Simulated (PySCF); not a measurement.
NMR parameters of GaH2(NMe2)

GaH2(NMe2), C2H8GaN, point group C2v.

Bonds: Ga1-N4 1.825 Å, N4-C5 1.439 Å, N4-C6 1.439 Å. Ga1 carries H2, H3; C5 carries H7, H8, H9; C6 carries H10, H11, H12.

GIAO calculations in PySCF 2.14 on the PBE0-D3(BJ)/def2-SVP structure: isolated species, non-relativistic, equivalent atoms averaged; basis pcSseg-1 (pcSseg-2 on Ga).

Problem. Give the isotropic shieldings (ppm) with B3LYP, PBE, PBE0.

Solution. 
```json
{"atoms": "Ga1", "environment": "Ga bonded to N, 2 H", "B3LYP": "1293", "PBE": "1258", "PBE0": "1321"}
{"atoms": "N4", "environment": "nitrogen bonded to 2 C, Ga", "B3LYP": "128.3", "PBE": "120.1", "PBE0": "144.3"}
{"atoms": "C5/C6", "environment": "carbon bonded to N, 3 H", "B3LYP": "133.0", "PBE": "132.8", "PBE0": "139.0"}
{"atoms": "H2/H3", "environment": "hydrogen on a Ga bonded to N", "B3LYP": "26.18", "PBE": "25.77", "PBE0": "26.07"}
{"atoms": "H7/H8/H9/H10/H11/H12", "environment": "hydrogen on a carbon bonded to N", "B3LYP": "28.31", "PBE": "28.02", "PBE0": "28.24"}
{"atoms": "HOMO–LUMO gap (eV)", "environment": "–", "B3LYP": "5.00", "PBE": "3.56", "PBE0": "5.44"}
```

Problem. And the chemical shifts, against references computed in the same way?

Solution. 
```tsv
atoms	nucleus, reference	B3LYP	PBE	PBE0
Ga1	71Ga, [Ga(H2O)6]3+	506	489	496
N4	15N, NH3	135.3	144.9	121.4
C5/C6	13C, TMS	46.2	47.2	45.4
H2/H3	1H, TMS	5.21	5.42	5.20
H7/H8/H9/H10/H11/H12	1H, TMS	3.07	3.17	3.02
```

Problem. Which part of the shielding of Ga1 depends on the functional?

Solution. Diamagnetic: B3LYP 2642, PBE 2642, PBE0 2642 ppm; paramagnetic: B3LYP -1349, PBE -1384, PBE0 -1321 ppm. The diamagnetic part, set mainly by inner electrons, hardly moves; the paramagnetic part goes with low-lying magnetically allowed excitations and carries the spread.

Problem. What couplings does PBE/pcJ-1 (pcSseg-1 on Ga) (spin–dipole term only in couplings to heteroatoms) give?

Solution. 1J(C5,H7) = 126.7, 1J(N4,C5) = -4.6, 2J(H2,H3) = 54.2, 2J(H7,H8) = -11.5, 2J(H2,N4) = -10.4, 3J(C5,H10) = 6.1, 3J(H2,C5) = 3.1 Hz (averaged over equivalent pairs; isotopes 13C, 1H, 15N).

Relativistic effects, spin–orbit coupling among them, are left out; they matter for Ga and for the light atoms bonded to it. Experimental scales use liquid or dissolved standards, which lie at an offset from isolated NH3 (liquid NH3: subtract about 20 ppm).

Wall times with 12 atoms in the input: B3LYP/pcSseg-1 Ga:pcSseg-2 NMR shielding, 15 s; PBE/pcSseg-1 Ga:pcSseg-2 NMR shielding, 21 s; PBE0/pcSseg-1 Ga:pcSseg-2 NMR shielding, 23 s; PBE/pcJ-1 Ga:pcSseg-1 indirect spin-spin coupling, 26 s. They ran on one thread of Arm Neoverse V1. The times give a sense of scale, and aren't a controlled comparison. The hosts were shared, so the times are rough.
